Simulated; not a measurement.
Species: Bk III. Configuration: [Rn] 5f9 (the NIST ground configuration).

Calculated with a radial shooting solver on a logarithmic mesh with Libxc functionals: Dirac Kohn-Sham, BLYP, spin-unpolarised, spherical densities, finite nucleus; open shells fill j = l - 1/2 first; Fermi nuclear charge, rms radius 5.82 fm (estimated from 0.836 A^(1/3) + 0.57 fm).

Energy parts (eV):
total: -876203.71
kinetic: 1104825.09
electron-nucleus: -2289751.75
Hartree: 323140.34
exchange-correlation: -14417.38

Orbitals (lengths in bohr, moments of r in powers of bohr; r(90%) holds 90 % of the orbital's charge):
[
 {"orbital": "1s1/2", "occ.": "2", "eigenvalue (eV)": "-131722.5", "r(90%)": "0.0235", "<r^4>": "1.474e-07"},
 {"orbital": "2s1/2", "occ.": "2", "eigenvalue (eV)": "-25119.65", "r(90%)": "0.0827", "<r^4>": "0.00001942"},
 {"orbital": "2p1/2", "occ.": "2", "eigenvalue (eV)": "-24301.11", "r(90%)": "0.0712", "<r^4>": "0.00001088"},
 {"orbital": "2p3/2", "occ.": "4", "eigenvalue (eV)": "-19303.84", "r(90%)": "0.0857", "<r^4>": "0.00002259"},
 {"orbital": "3s1/2", "occ.": "2", "eigenvalue (eV)": "-6456.364", "r(90%)": "0.201", "<r^4>": "0.0006894"},
 {"orbital": "3p1/2", "occ.": "2", "eigenvalue (eV)": "-6075.236", "r(90%)": "0.193", "<r^4>": "0.0005772"},
 {"orbital": "3p3/2", "occ.": "4", "eigenvalue (eV)": "-4907.905", "r(90%)": "0.220", "<r^4>": "0.0009808"},
 {"orbital": "3d3/2", "occ.": "4", "eigenvalue (eV)": "-4302.763", "r(90%)": "0.196", "<r^4>": "0.0006119"},
 {"orbital": "3d5/2", "occ.": "6", "eigenvalue (eV)": "-4073.350", "r(90%)": "0.203", "<r^4>": "0.0007096"},
 {"orbital": "4s1/2", "occ.": "2", "eigenvalue (eV)": "-1703.528", "r(90%)": "0.421", "<r^4>": "0.01362"},
 {"orbital": "4p1/2", "occ.": "2", "eigenvalue (eV)": "-1527.414", "r(90%)": "0.422", "<r^4>": "0.01365"},
 {"orbital": "4p3/2", "occ.": "4", "eigenvalue (eV)": "-1214.998", "r(90%)": "0.475", "<r^4>": "0.02192"},
 {"orbital": "4d3/2", "occ.": "4", "eigenvalue (eV)": "-934.8131", "r(90%)": "0.478", "<r^4>": "0.02227"},
 {"orbital": "4d5/2", "occ.": "6", "eigenvalue (eV)": "-878.4624", "r(90%)": "0.494", "<r^4>": "0.02529"},
 {"orbital": "4f5/2", "occ.": "6", "eigenvalue (eV)": "-509.3600", "r(90%)": "0.491", "<r^4>": "0.02462"},
 {"orbital": "4f7/2", "occ.": "8", "eigenvalue (eV)": "-494.0298", "r(90%)": "0.499", "<r^4>": "0.02616"},
 {"orbital": "5s1/2", "occ.": "2", "eigenvalue (eV)": "-396.1422", "r(90%)": "0.849", "<r^4>": "0.2298"},
 {"orbital": "5p1/2", "occ.": "2", "eigenvalue (eV)": "-324.7332", "r(90%)": "0.884", "<r^4>": "0.2687"},
 {"orbital": "5p3/2", "occ.": "4", "eigenvalue (eV)": "-246.1049", "r(90%)": "0.999", "<r^4>": "0.4376"},
 {"orbital": "5d3/2", "occ.": "4", "eigenvalue (eV)": "-141.2196", "r(90%)": "1.13", "<r^4>": "0.7003"},
 {"orbital": "5d5/2", "occ.": "6", "eigenvalue (eV)": "-129.5301", "r(90%)": "1.17", "<r^4>": "0.8099"},
 {"orbital": "6s1/2", "occ.": "2", "eigenvalue (eV)": "-67.7565", "r(90%)": "1.90", "<r^4>": "5.720"},
 {"orbital": "6p1/2", "occ.": "2", "eigenvalue (eV)": "-46.8762", "r(90%)": "2.15", "<r^4>": "9.376"},
 {"orbital": "6p3/2", "occ.": "4", "eigenvalue (eV)": "-34.7338", "r(90%)": "2.55", "<r^4>": "18.31"},
 {"orbital": "5f5/2", "occ.": "6", "eigenvalue (eV)": "-17.8757", "r(90%)": "1.97", "<r^4>": "7.716"},
 {"orbital": "5f7/2", "occ.": "3", "eigenvalue (eV)": "-16.4191", "r(90%)": "2.06", "<r^4>": "9.356"},
 {"orbital": "7s1/2", "occ.": "0", "eigenvalue (eV)": "-15.3517", "r(90%)": "4.78", "<r^4>": "226.7"},
 {"orbital": "6d3/2", "occ.": "0", "eigenvalue (eV)": "-13.6141", "r(90%)": "4.06", "<r^4>": "113.7"},
 {"orbital": "6d5/2", "occ.": "0", "eigenvalue (eV)": "-12.9085", "r(90%)": "4.25", "<r^4>": "136.3"}
]

The highest occupied level is 5f7/2 at -16.419 eV. The electron density at the nucleus is 9.456e+06 e/bohr^3.

The calculation behind this took 0.37 s of wall time on one thread (processor not recorded).
